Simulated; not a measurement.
Values are calculated unless marked as measured or tabulated.
Question: All-electron atom: Ds XIV in [Hg] 5f13 6p4 (not the ground configuration). Code: a radial shooting solver on a logarithmic mesh with Libxc functionals. Model: non-relativistic Kohn-Sham, PBE, spin-polarised, spherical densities, point nucleus; open shells are filled with parallel spins first (spin-orbit coupling, left out, can overturn this in heavy ions); relativity is left out, which matters for an element this heavy. Some entries of the table are withheld. Estimate them.

| orbital | occ. | eigenvalue (hartree) | <1/r> (bohr^-1) |
|---|---|---|---|
| 1s up | 1 | -5358.717 | 109.4 |
| 1s down | 1 | -5358.711 | 109.4 |
| 2s up | 1 | -970.7034 | 26.15 |
| 2s down | 1 | -970.6990 | 26.15 |
| 2p up | 3 | -944.9373 | 26.20 |
| 2p down | 3 | -944.9312 | 26.20 |
| 3s up | 1 | -265.8096 | 10.46 |
| 3s down | 1 | -265.7930 | 10.46 |
| 3p up | 3 | -252.6959 | 10.44 |
| 3p down | 3 | -252.6793 | 10.44 |
| 3d up | 5 | -228.1800 | 10.41 |
| 3d down | 5 | -228.1665 | 10.41 |
| 4s up | 1 | -79.91227 | 4.911 |
| 4s down | 1 | -79.90103 | 4.911 |
| 4p up | 3 | -73.47780 | 4.846 |
| 4p down | 3 | -73.46587 | 4.846 |
| 4d up | 5 | -61.38392 | 4.721 |
| 4d down | 5 | -61.37120 | 4.721 |
| 4f up | 7 | -44.35280 | 4.541 |
| 4f down | 7 | -44.33707 | 4.542 |
| 5s up | 1 | -25.14773 | 2.421 |
| 5s down | 1 | -25.10239 | 2.421 |
| 5p up | 3 | -22.34775 | 2.340 |
| 5p down | 3 | -22.30154 | 2.341 |
| 5d up | 5 | -17.26309 | 2.169 |
| 5d down | 5 | -17.21428 | 2.171 |
| 5f up | 7 | -10.76356 | 1.853 |
| 5f down | 6 | -10.70596 | 1.857 |
| 6s up | 1 | -9.91773 | 1.181 |
| 6s down | 1 | -9.81212 | 1.182 |
| 6p up | 3 | (1) | (2) |
| 6p down | 1 | (3) | (4) |

Answer: 
(1) 6p up eigenvalue (hartree): -8.88017
(2) 6p up <1/r> (bohr^-1): 1.117
(3) 6p down eigenvalue (hartree): -8.77486
(4) 6p down <1/r> (bohr^-1): 1.116

The run behind this took 0.28 s of wall time on one thread (processor not recorded).
